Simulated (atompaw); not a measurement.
Plane-wave convergence, PAW (atompaw) potential for H (Z = 1)

atompaw 4.2.0.5 input, output lines left out:

```
H 1
LDA-PW scalarrelativistic loggrid 1500 logderivrange -2 5 176
1 0 0 0 0 0
1 0 1
0 0 0
v
1
1.25 1.00 1.05 0.90
y
-0.1
n
y
0.25
y
2.6
n
custom rrkj gramschmidtortho gaussian
bessel
1.25
1.25
1.25
1.25
```

The pseudo-atom Hamiltonian at the reference potential is diagonalised in spherical Bessel functions j_l(qr) that vanish at 20 bohr, with q² up to the cutoff. All-electron valence levels (Ry): 1s -0.4669.

Q: How do the lowest levels (Ry) of each channel move with the cutoff, and are there ghosts?

A:

| cutoff (Ry) | s #1 | s #2 | p #1 | p #2 | d #1 | d #2 | f #1 | Σ f·Δε (mRy) |
| --- | --- | --- | --- | --- | --- | --- | --- | --- |
| 8 | -0.4366 | 0.0136 | 0.0304 | 0.1005 | 0.0772 | 0.1860 | 0.1190 | 30.3 |
| 12 | -0.4556 | 0.0127 | 0.0304 | 0.1004 | 0.0772 | 0.1860 | 0.1190 | 11.4 |
| 15 | -0.4605 | 0.0125 | 0.0304 | 0.1004 | 0.0772 | 0.1860 | 0.1190 | 6.5 |
| 21 | -0.4657 | 0.0122 | 0.0303 | 0.1004 | 0.0772 | 0.1860 | 0.1190 | 1.2 |
| 25 | -0.4664 | 0.0122 | 0.0303 | 0.1004 | 0.0772 | 0.1860 | 0.1190 | 0.5 |
| 35 | -0.4669 | 0.0121 | 0.0303 | 0.1004 | 0.0772 | 0.1860 | 0.1190 | 0.0 |
| 400 | -0.4669 | 0.0121 | 0.0303 | 0.1004 | 0.0772 | 0.1860 | 0.1190 | 0.0 |

Result: no extra level below or beside the all-electron valence levels (s, p, d, f tested); 10 mRy is reached at 15 Ry and 1 mRy at 25 Ry.

Run time: the atompaw run behind this needed 0.32 s on one thread (processor not recorded).
